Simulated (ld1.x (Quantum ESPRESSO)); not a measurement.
## Si: ultrasoft pseudisation with LDA (PZ), scalar-relativistic reference atom.

ld1.x (Quantum ESPRESSO) 7.5 input, shortened:

```
&input
   title='Si', zed=14., rel=1, dft='PZ', iswitch=3,
   config='[Ne] 3s2 3p1.75 3d-2'
 /
 &inputp
   pseudotype=3, tm=.true., lloc=-1, rcloc=1.45,
   nlcc=.false.,
   which_augfun='PSQ', rmatch_augfun=1.00
 /
6
3S  1  0   2.00   0.00  1.20  1.60  0.0
3S  1  0   0.00   0.85  1.20  1.60  0.0
3P  2  1   1.75   0.00  1.40  1.65  0.0
3P  2  1   0.00   0.30  1.40  1.65  0.0
3D  3  2  -2.00   0.45  1.50  1.65  0.0
3D  3  2  -2.00   0.95  1.50  1.65  0.0
 &test
   configts(1)='3s2 3p1.75'
 /
```

(1) Does this generation succeed?

## Answers

(1) No. ld1.x (Quantum ESPRESSO) 7.5 stopped with "chargeps: negative rho": the spherical valence density built from the smooth waves and the augmentation charge turned negative at some radius.

Timing: the calculation behind this lasted 0.07 s of wall time on one thread (processor not recorded).
